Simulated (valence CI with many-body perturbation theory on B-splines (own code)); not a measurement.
# E1 transitions of Cf⁸⁵⁺

Level of theory: relativistic CI+MBPT: three valence electrons over a frozen Dirac-Fock core [Ne], radial functions for each j: 11 s, 11 p, 9 d, 7 f, 5 g, 2 h, 1 i, with the one-electron correlation potential Σ1 (screened to all orders), the two-electron term Σ2, the three-electron term Σ3, Breit, model QED; selected single and double excitations, second order for the rest (own B-spline code, finite nucleus).

No measured spectrum was set against this ion. As an estimate, large intervals hold to a few tenths of a per cent, small ones and those within an open d or f shell to about a per cent.

Lines 1 to 50 of 274 in falling wavelength, among levels below 34350 × 10³ cm⁻¹, chosen from the strongest by gf and those to the six lowest levels. Wavelengths and rates use the calculated energies. Electric multipoles are in the length gauge, E1 and E2 with the static RPA response of the core. Weak lines are less certain than strong ones. Lines between different terms over intervals too small for the method are left out, as are lines whose strength nearly cancels. The highest levels of a list are the least certain.

Levels are named by their leading jj configuration (3d3/2^4 stands for four electrons in 3d with j = 3/2), which in mixed levels can hold well under half, so a name can repeat and another be missing. Letters in brackets count levels of one name in rising energy.

| λ vac (nm) | Upper | Lower | A (s⁻¹) | S (a.u.) |
| --- | --- | --- | --- | --- |
| 5.525 | (3s 3p1/2 3p3/2) J=3/2 [a] | (3s^2 3p3/2) J=3/2 | 3.84e+09 | 1.28e-03 |
| 5.434 | (3p1/2 3p3/2 3d5/2) J=7/2 [b] | (3s 3p3/2 3d5/2) J=5/2 [b] | 1.25e+10 | 7.93e-03 |
| 5.311 | (3p1/2 3p3/2 3d5/2) J=9/2 | (3s 3p3/2 3d5/2) J=7/2 [b] | 1.83e+10 | 1.35e-02 |
| 4.984 | (3s 3p1/2 3d3/2) J=3/2 [a] | (3s 3p1/2 3p3/2) J=3/2 [b] | 1.46e+09 | 3.57e-04 |
| 4.950 | (3p1/2 3d3/2^2) J=5/2 | (3s 3d3/2^2) J=3/2 | 2.54e+10 | 9.14e-03 |
| 4.927 | (3s 3p1/2 3p3/2) J=5/2 | (3s^2 3p3/2) J=3/2 | 3.38e+10 | 1.20e-02 |
| 4.907 | (3s 3p1/2 3d5/2) J=7/2 | (3s^2 3d5/2) J=5/2 | 4.94e+10 | 2.30e-02 |
| 4.736 | (3s 3d3/2 3d5/2) J=7/2 [a] | (3s 3p3/2 3d5/2) J=5/2 [b] | 2.71e+10 | 1.14e-02 |
| 4.722 | (3p1/2 3d3/2^2) J=3/2 | (3s 3d3/2^2) J=5/2 | 3.74e+10 | 7.78e-03 |
| 4.713 | (3p1/2 3p3/2 3d3/2) J=7/2 | (3s 3p3/2 3d3/2) J=5/2 [b] | 2.78e+10 | 1.15e-02 |
| 4.702 | (3p1/2 3p3/2 3d5/2) J=9/2 | (3s 3p3/2 3d5/2) J=7/2 [a] | 1.95e+10 | 1.00e-02 |
| 4.639 | (3s 3p1/2 3d5/2) J=5/2 [b] | (3s^2 3d5/2) J=5/2 | 3.97e+10 | 1.17e-02 |
| 4.607 | (3p1/2 3p3/2 3d5/2) J=5/2 [a] | (3s 3p3/2 3d5/2) J=3/2 [a] | 4.79e+10 | 1.39e-02 |
| 4.605 | (3p1/2 3p3/2 3d3/2) J=7/2 | (3s 3p3/2 3d3/2) J=7/2 | 3.70e+10 | 1.43e-02 |
| 4.601 | (3p1/2 3p3/2^2) J=1/2 | (3s 3p3/2^2) J=1/2 | 7.54e+10 | 7.25e-03 |
| 4.580 | (3s 3p1/2 3d3/2) J=3/2 [a] | (3s 3p1/2 3p3/2) J=5/2 | 6.11e+09 | 1.16e-03 |
| 4.568 | (3s 3p1/2 3d5/2) J=3/2 | (3s^2 3d5/2) J=5/2 | 5.47e+10 | 1.03e-02 |
| 4.566 | (3s 3p1/2^2) J=1/2 | (3s^2 3p1/2) J=1/2 | 8.73e+10 | 8.21e-03 |
| 4.531 | (3s 3p1/2 3p3/2) J=3/2 [b] | (3s^2 3p3/2) J=3/2 | 5.52e+10 | 1.01e-02 |
| 4.478 | (3p1/2 3p3/2 3d5/2) J=3/2 [b] | (3s 3p3/2 3d5/2) J=1/2 | 5.48e+10 | 9.71e-03 |
| 4.465 | (3p1/2^2 3p3/2) J=3/2 | (3s 3p1/2 3p3/2) J=3/2 [b] | 7.70e+10 | 1.35e-02 |
| 4.452 | (3s 3p1/2 3d3/2) J=5/2 | (3s 3p1/2 3p3/2) J=3/2 [b] | 2.43e+10 | 6.35e-03 |
| 4.421 | (3p1/2^2 3d5/2) J=5/2 | (3s 3p1/2 3d5/2) J=3/2 | 6.82e+10 | 1.75e-02 |
| 4.401 | (3s 3p3/2 3d3/2) J=5/2 [a] | (3s 3p3/2^2) J=5/2 | 4.76e+10 | 1.20e-02 |
| 4.371 | (3p1/2 3p3/2 3d5/2) J=3/2 [a] | (3s 3p3/2 3d5/2) J=5/2 [a] | 8.40e+10 | 1.39e-02 |
| 4.368 | (3p1/2 3p3/2 3d3/2) J=3/2 [a] | (3p1/2 3p3/2^2) J=3/2 | 3.96e+10 | 6.52e-03 |
| 4.356 | (3p1/2^2 3d5/2) J=5/2 | (3s 3p1/2 3d5/2) J=5/2 [b] | 7.05e+10 | 1.73e-02 |
| 4.345 | (3p1/2 3p3/2 3d3/2) J=5/2 [a] | (3s 3p3/2 3d3/2) J=5/2 [a] | 6.24e+10 | 1.52e-02 |
| 4.321 | (3p1/2 3p3/2 3d5/2) J=5/2 [a] | (3s 3p3/2 3d5/2) J=5/2 [a] | 4.63e+10 | 1.11e-02 |
| 4.309 | (3p1/2 3p3/2 3d5/2) J=7/2 [b] | (3s 3p3/2 3d5/2) J=7/2 [a] | 4.06e+10 | 1.28e-02 |
| 4.200 | (3s 3p1/2 3p3/2) J=1/2 | (3s^2 3p3/2) J=3/2 | 6.58e+10 | 4.81e-03 |
| 4.179 | (3p1/2 3p3/2^2) J=3/2 | (3s 3p3/2^2) J=5/2 | 1.07e+11 | 1.55e-02 |
| 4.177 | (3p1/2 3p3/2 3d5/2) J=5/2 [b] | (3s 3p3/2 3d5/2) J=7/2 [a] | 7.05e+10 | 1.52e-02 |
| 4.167 | (3p1/2^2 3d3/2) J=3/2 | (3s 3p1/2 3d3/2) J=5/2 | 1.44e+11 | 2.06e-02 |
| 4.161 | (3s 3p1/2 3d3/2) J=3/2 [a] | (3s 3p1/2 3p3/2) J=3/2 [a] | 2.14e+10 | 3.04e-03 |
| 4.156 | (3p1/2^2 3d3/2) J=3/2 | (3p1/2^2 3p3/2) J=3/2 | 9.47e+10 | 1.34e-02 |
| 4.144 | (3p1/2^2 3d5/2) J=5/2 | (3s 3p1/2 3d5/2) J=7/2 | 1.32e+11 | 2.78e-02 |
| 4.144 | (3p1/2 3p3/2 3d5/2) J=7/2 [a] | (3s 3p3/2 3d5/2) J=9/2 | 1.01e+11 | 2.84e-02 |
| 4.138 | (3p1/2^2 3p3/2) J=3/2 | (3s 3p1/2 3p3/2) J=5/2 | 1.19e+11 | 1.67e-02 |
| 4.133 | (3p1/2 3p3/2 3d3/2) J=5/2 [b] | (3s 3p3/2 3d3/2) J=7/2 | 1.07e+11 | 2.23e-02 |
| 4.127 | (3s 3p1/2 3d3/2) J=5/2 | (3s 3p1/2 3p3/2) J=5/2 | 1.80e+10 | 3.74e-03 |
| 4.096 | (3p1/2 3d3/2^2) J=5/2 | (3p1/2 3p3/2 3d3/2) J=5/2 [a] | 3.84e+10 | 7.81e-03 |
| 4.058 | (3p1/2 3p3/2 3d5/2) J=9/2 | (3s 3p3/2 3d5/2) J=9/2 | 7.07e+10 | 2.33e-02 |
| 3.965 | (3p1/2 3d3/2^2) J=3/2 | (3p1/2 3p3/2 3d3/2) J=5/2 [b] | 7.74e+10 | 9.53e-03 |
| 3.876 | (3s 3p1/2 3d3/2) J=1/2 | (3s 3p1/2 3p3/2) J=3/2 [b] | 5.49e+09 | 3.16e-04 |
| 3.793 | (3p1/2^2 3p3/2) J=3/2 | (3s 3p1/2 3p3/2) J=3/2 [a] | 1.72e+10 | 1.86e-03 |
| 3.784 | (3s 3p1/2 3d3/2) J=5/2 | (3s 3p1/2 3p3/2) J=3/2 [a] | 2.40e+07 | 3.84e-06 |
| 3.656 | (3s 3p1/2 3d3/2) J=3/2 [b] | (3s 3p1/2 3p3/2) J=3/2 [b] | 2.49e+09 | 2.40e-04 |
| 3.605 | (3s^2 3d3/2) J=3/2 | (3s^2 3p3/2) J=3/2 | 2.51e+08 | 2.32e-05 |
| 3.433 | (3s 3p1/2 3d3/2) J=3/2 [b] | (3s 3p1/2 3p3/2) J=5/2 | 2.62e+10 | 2.10e-03 |

The calculation behind this took 94 s of wall time on one thread of Arm Neoverse V1. The host was shared with other jobs.
